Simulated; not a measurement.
Reactions of C$_{3}$H$_{5}$BrO, SMILES `C=C(Br)OC`.

Program: an electronic-structure code. Geometries: PBE0-D4/def2-TZVP. ΔE: electronic, gas phase. CCSD(T)/CBS is the MP2 limit (def2-TZVPP, def2-QZVPP) plus CCSD(T) − MP2 in def2-TZVPP, frozen cores. This one scheme is used for every species. For Br, Mg outer-core shells are correlated without core-valence functions, which leaves a few kJ/mol of doubt a bond. Scalar relativity is left out up to krypton. One conformer a species, not always the lowest.

```
                                                      reaction  CCSD(T)/CBS(def2) (eV)
                            `C=C(Br)OC` + H₂ → `C=CBr` + CH₃OH                   -0.72
                          `C=C(Br)OC` + NH₃ → `C=C(N)OC` + HBr                   -0.26
`C=C(Br)OC` + `[NH2][AlH][Cl]` → `C[NH][AlH][Cl]` + `C=C(O)Br`                    0.03
          `C=C(Br)OC` + `[MgH][SH]` → `C[S][MgH]` + `C=C(O)Br`                       ?
                        `C=C(Br)OC` + H–F → `C=C(F)Br` + CH₃OH                    0.38
```

Task: Fill in the missing values. (Best estimate.)

Result: Computed: `C=C(Br)OC` + `[MgH][SH]` → `C[S][MgH]` + `C=C(O)Br`: -0.07 eV.

Largest T1 diagnostic: 0.012, for `C=C(N)OC`.

Wall times of runs on species here (2 to 12 atoms): PBE0-D4/def2-TZVPP single point (14 runs), 0.05 to 6.5 s each; PBE0-D4/def2-TZVP vibrational analysis (12 runs), 0.15 s to 4.2 min each. They ran on 2 to 4 threads of various AMD EPYC and Arm Neoverse processors (where recorded). Some hosts were shared with other jobs. The program was a development build.
